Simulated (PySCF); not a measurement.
**Steps of a relaxation of [Pb(ox)]2+**

[Pb(ox)]2+ (singlet). PySCF 2.14.0, RKS PBE0, Pb def2-SVP with ECP60, O def2-SVP, C def2-SVP; non-relativistic Hamiltonian with scalar-relativistic core potentials where named; density fitting; no spin-orbit coupling. Origin of the start: template. Columns: position (Å) and force (eV/Å). Energies are counted from the last step; some of the 35 steps are shown. Forces carry noise of the integration grid, about 0.01 to 0.03 eV/Å.

Run from Python with OMP_NUM_THREADS=2. Where DIIS fails, smearing, a level shift and second-order steps follow.
It took 2 min on 2 threads of Arm Neoverse V2 (shared host), from the converged density of the start.

```xyz
7
step 0  E = 7.607 eV
Pb    0.0000    0.0000   -0.8499     0.00    0.00   -4.81
O     1.3300    0.0000    0.8774    -1.66    0.00    2.83
O    -1.3300    0.0000    0.8774     1.66    0.00    2.83
C     0.7800    0.0000    2.0274    10.29    0.00    2.68
C    -0.7800    0.0000    2.0274   -10.29    0.00    2.68
O     1.3500    0.0000    3.1274    -2.80    0.00   -3.11
O    -1.3500    0.0000    3.1274     2.80    0.00   -3.11
```

```xyz
7
step 11  E = 0.269 eV
Pb    0.0000    0.0000   -0.8981     0.00    0.00   -0.06
O     1.6522    0.0000    0.8617    -0.15    0.00    0.35
O    -1.6522    0.0000    0.8617     0.15    0.00    0.35
C     1.8798    0.0000    2.0351    -0.01    0.00   -0.04
C    -1.8798    0.0000    2.0351     0.01    0.00   -0.04
O     2.0452    0.0000    3.1593     0.14    0.00   -0.28
O    -2.0452    0.0000    3.1593    -0.14    0.00   -0.28
```

```xyz
7
step 23  E = 0.013 eV
Pb    0.0000    0.0000   -0.5812     0.00    0.00    0.14
O     1.6822    0.0000    1.1193     0.11    0.00    0.28
O    -1.6822    0.0000    1.1193    -0.11    0.00    0.28
C     2.5042    0.0000    1.9868     0.16    0.00   -0.19
C    -2.5042    0.0000    1.9868    -0.16    0.00   -0.19
O     3.3055    0.0000    2.7917    -0.30    0.00   -0.16
O    -3.3055    0.0000    2.7917     0.30    0.00   -0.16
```

Task: Where does the relaxation end?

Result: It converges at step 34 in C2v:
```xyz
7
step 34  E = 0
Pb    0.0000    0.0000   -0.4495
O     1.7351    0.0000    1.1816
O    -1.7351    0.0000    1.1816
C     2.6413    0.0000    1.9559
C    -2.6413    0.0000    1.9559
O     3.5005    0.0000    2.6944
O    -3.5005    0.0000    2.6944
```

Task: How did the contacts change?

Result: 
| contact | start (Å) | end (Å) |
| --- | --- | --- |
| Pb1–O2 (ox) | 2.180 | 2.381 |


On relaxing from the template, bonds within or between ligands changed, so the formula names the start rather than the bonding at the end.
